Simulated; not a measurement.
Reactions of `NBO[SiH2]F`.

Gas-phase electronic energies from the program, PBE0-D4/def2-TZVP geometries. CCSD(T)/CBS is the MP2 limit (def2-TZVPP, def2-QZVPP) plus CCSD(T) − MP2 in def2-TZVPP, frozen cores. This one scheme is used for every species. DFT in def2-TZVPP. For Mg outer-core shells are correlated without core-valence functions, which leaves a few kJ/mol of doubt a bond. Each species was taken in one conformer, which may not be the lowest.

```json
{"reaction": "`NBO[SiH2]F` + `CN(C)[SiH](O)O` → `CN(C)BN` + `O[SiH](O)O[SiH2]F`", "HF/CBS(def2) (kcal/mol)": "-11.6", "MP2/CBS(def2) (kcal/mol)": "-11.0", "B2PLYP (kcal/mol)": "-10.5", "CCSD(T)/CBS(def2) (kcal/mol)": "-10.7"}
{"reaction": "`NBO[SiH2]F` + acetylene → `C#CBN` + `O[SiH2]F`", "HF/CBS(def2) (kcal/mol)": "19.3", "MP2/CBS(def2) (kcal/mol)": "15.5", "B2PLYP (kcal/mol)": "15.8", "CCSD(T)/CBS(def2) (kcal/mol)": "16.1"}
{"reaction": "`NBO[SiH2]F` + `C=C[SiH2]Cl` → `NB[SiH2]Cl` + `C=CO[SiH2]F`", "HF/CBS(def2) (kcal/mol)": "53.1", "MP2/CBS(def2) (kcal/mol)": "52.2", "B2PLYP (kcal/mol)": "49.3", "CCSD(T)/CBS(def2) (kcal/mol)": "49.7"}
{"reaction": "`NBO[SiH2]F` + `C[O][Mg][SH]` → `F[SiH2]OBS` + `C[O][Mg][NH2]`", "HF/CBS(def2) (kcal/mol)": "35.5", "MP2/CBS(def2) (kcal/mol)": "30.0", "B2PLYP (kcal/mol)": "30.9", "CCSD(T)/CBS(def2) (kcal/mol)": "30.5"}
{"reaction": "`NBO[SiH2]F` + dimethylamine → `CN(C)BN` + `O[SiH2]F`", "HF/CBS(def2) (kcal/mol)": "9.8", "MP2/CBS(def2) (kcal/mol)": "3.6", "B2PLYP (kcal/mol)": "5.5", "CCSD(T)/CBS(def2) (kcal/mol)": "4.5"}
{"reaction": "`NBO[SiH2]F` + `BO` → `BO[SiH2]F` + `NBO`", "HF/CBS(def2) (kcal/mol)": "2.3", "MP2/CBS(def2) (kcal/mol)": "2.9", "B2PLYP (kcal/mol)": "3.1", "CCSD(T)/CBS(def2) (kcal/mol)": "3.0"}
{"reaction": "`NBO[SiH2]F` + `C#COC=N` → `N=COBN` + `C#CO[SiH2]F`", "HF/CBS(def2) (kcal/mol)": "1.0", "MP2/CBS(def2) (kcal/mol)": "1.8", "B2PLYP (kcal/mol)": "1.8", "CCSD(T)/CBS(def2) (kcal/mol)": "1.7"}
{"reaction": "`NBO[SiH2]F` + `N[SiH](F)F` → `F[SiH2]N[SiH](F)F` + `NBO`", "HF/CBS(def2) (kcal/mol)": "12.2", "MP2/CBS(def2) (kcal/mol)": "9.2", "B2PLYP (kcal/mol)": "10.0", "CCSD(T)/CBS(def2) (kcal/mol)": "9.2"}
{"reaction": "`NBO[SiH2]F` + CH₃OH → `CO[SiH2]F` + `NBO`", "HF/CBS(def2) (kcal/mol)": "1.1", "MP2/CBS(def2) (kcal/mol)": "0.0", "B2PLYP (kcal/mol)": "-0.1", "CCSD(T)/CBS(def2) (kcal/mol)": "0.3"}
```

Largest T1 diagnostic: 0.015, for `C#COC=N`.

Wall times of runs on species here (4 to 15 atoms): PBE0-D4/def2-TZVPP single point (24 runs), 0.4 to 11 s each on 2 to 4 threads, plus one NVIDIA H100 GPU for one of the runs; MP2/def2-QZVPP single point (19 runs), 6.5 to 58 s each on 2 to 4 threads, plus one NVIDIA H100 GPU for one of the runs; PBE0-D4/def2-TZVP relaxation (24 runs), 2.4 s to 2.6 min each on 2 to 4 threads, plus one NVIDIA H100 GPU for one of the runs; PBE0-D4/def2-TZVP vibrational analysis (20 runs), 6 s to 4.3 min each on 2 to 4 threads. They ran on various AMD EPYC, Arm Neoverse and Intel Xeon processors (where recorded). Some hosts and some GPUs were shared, so the times are rough. The program was a development build.
